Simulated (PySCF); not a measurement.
Molecule: `CCC[AsH]B`, C3H10AsB.

Bonds (- single, = double, # triple, : aromatic): B1-As2, As2-C3, C3-C4, C4-C5. B1 carries H6, H7; As2 carries H8; C3 carries H9, H10; C4 carries H11, H12; C5 carries H13, H14, H15.

Frames of a GFN2-xTB Langevin trajectory at 400 K; GIAO PBE0/pcSseg-1 shieldings in PySCF 2.14.0 with density-fitted response routines, gas phase, non-relativistic; equivalent atoms averaged within each frame.

Scale: $^{11}$B (σref 100.07) vs BF3·OEt2; $^{75}$As (σref 1988.70) vs AsH3; $^{13}$C (σref 186.93) and $^{1}$H (σref 31.72) against TMS (reference shieldings calculated alike). The references are static minima.

Q: How do the shifts (ppm) fluctuate along the trajectory?

A: 
```
         time (fs)     B1  As2    C4    C3    C5  H6/H7    H8  H11/H12  H9/H10  H13/H14/H15
optimised geometry  107.6  526  40.7  33.1  20.7  10.09  4.21     1.39    1.88         1.06
               250  111.1  516  49.8  31.5  27.6  10.16  4.53     2.94    2.92         1.77
               425  106.8  382  39.8  41.0  26.8  10.08  3.02     1.92    3.33         2.74
               625  108.8  596  41.8  48.3  25.7  10.18  4.61     2.96    4.54         2.17
               800  111.7  498  29.1  32.9  30.5  10.04  3.06     1.52    1.61         2.45
              1000  123.5  302  25.4  30.9  16.1  10.77  3.28     1.62    2.40         0.38
    mean of frames  112.4  459  37.2  36.9  25.3  10.25  3.70     2.19    2.96         1.90
standard deviation    6.5  116   9.9   7.5   5.5   0.30  0.80     0.71    1.09         0.92
```

5 frames give an uncertainty of the mean of about the standard deviation over 2.2 at best, since frames this close in time may not be independent; classical motion lacks zero-point vibration, and the reference would need the same averaging.

Timing: 6 timed runs behind this (PBE0/pcSseg-1 NMR shielding; inputs of 15 atoms) needed 20 to 27 s of wall time each (median 26 s), on one thread of Arm Neoverse N1 or Arm Neoverse V1. The hosts were shared, so the times are rough.
